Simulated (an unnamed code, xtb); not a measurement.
Bond length: GFN2-xTB against PBE0 for 9 species with Cl–Si bonds (Å; each level at its own relaxed geometries; xtb for GFN2-xTB; the unnamed code for the rest; where no basis is named, def2-TZVP; DFT functionals carry a dispersion term only where D3 is named).

| species | quantity | GFN2-xTB |
|---|---|---|
| Si(Me)2Cl2 (SMILES C[Si](C)(Cl)Cl), singlet | mean Cl–Si bond | 2.033 |
| Cl2H6Si3 (SMILES [SiH3][Si]([SiH3])(Cl)Cl), singlet | mean Cl–Si bond | 2.064 |
| SiCl(OH)3, singlet | mean Cl–Si bond | 2.027 |
| SiF2Cl2, singlet | mean Cl–Si bond | 1.973 |
| Cl2H2OSi2, Cl[Si@@H]1O[Si@@H]1Cl (Cs), singlet | mean Cl–Si bond | 1.993 |
| Cl2H2O2Si2 (SMILES Cl[Si@H]1O[Si@H](Cl)O1), singlet | mean Cl–Si bond | 1.960 |
| C2H7ClSi (SMILES CC[SiH2]Cl), singlet | mean Cl–Si bond | 2.018 |
| SiHCl3, singlet | mean Cl–Si bond | 2.010 |
| Si(Me)Cl3 (SMILES C[Si](Cl)(Cl)Cl), singlet | mean Cl–Si bond | 2.023 |

**Question.** Predict the sign and size of the difference between GFN2-xTB and PBE0 for these rows.

**Answer.** Over these rows GFN2-xTB lies above PBE0 in 0 and below it in 9. Mean signed difference -0.032 Å (median -0.033), mean absolute 0.032 Å. Range: -0.065 (Cl2H2O2Si2 (SMILES Cl[Si@H]1O[Si@H](Cl)O1), singlet) to -0.002 (Cl2H6Si3 (SMILES [SiH3][Si]([SiH3])(Cl)Cl), singlet); nearest: Cl2H6Si3 (SMILES [SiH3][Si]([SiH3])(Cl)Cl), singlet.

```tsv
species	quantity	GFN2-xTB	PBE	PBE0	GFN2-xTB − PBE0
Si(Me)2Cl2 (SMILES C[Si](C)(Cl)Cl), singlet	mean Cl–Si bond	2.033	2.076	2.059	-0.026
Cl2H6Si3 (SMILES [SiH3][Si]([SiH3])(Cl)Cl), singlet	mean Cl–Si bond	2.064	2.084	2.066	-0.002
SiCl(OH)3, singlet	mean Cl–Si bond	2.027	2.078	2.060	-0.033
SiF2Cl2, singlet	mean Cl–Si bond	1.973	2.024	2.008	-0.035
Cl2H2OSi2, Cl[Si@@H]1O[Si@@H]1Cl (Cs), singlet	mean Cl–Si bond	1.993	2.054	2.037	-0.043
Cl2H2O2Si2 (SMILES Cl[Si@H]1O[Si@H](Cl)O1), singlet	mean Cl–Si bond	1.960	2.041	2.024	-0.065
C2H7ClSi (SMILES CC[SiH2]Cl), singlet	mean Cl–Si bond	2.018	2.080	2.065	-0.047
SiHCl3, singlet	mean Cl–Si bond	2.010	2.047	2.030	-0.020
Si(Me)Cl3 (SMILES C[Si](Cl)(Cl)Cl), singlet	mean Cl–Si bond	2.023	2.057	2.040	-0.017
```

PBE0 is itself an approximate functional, so these are differences between two approximations. How the rows were picked: each rests on the lowest structure that PBE0 found for a species, here main-group singlets alone whose bonds of this kind lie within 0.06 Å of each other, and only if it has the bonds drawn (isomer and cluster sets apart). 13 such values of this class stand on points that pass the checks (modes over 15 cm⁻¹, clear bonding, no singlet with degenerate open orbitals and, where defined, T1 under 0.022 for singlets or 0.03 for open shells and <S²> within 0.1 of the pure value); species with a large T1 in CCSD(T) are not taken. For 9 of them GFN2-xTB reaches like points (same bonds, angles within 12°, torsions within 30°, angle sums at three-coordinate atoms within 8°) that pass too; the other 4 are left out, so the spread may be understated. All of them are shown. Differences are taken before rounding.
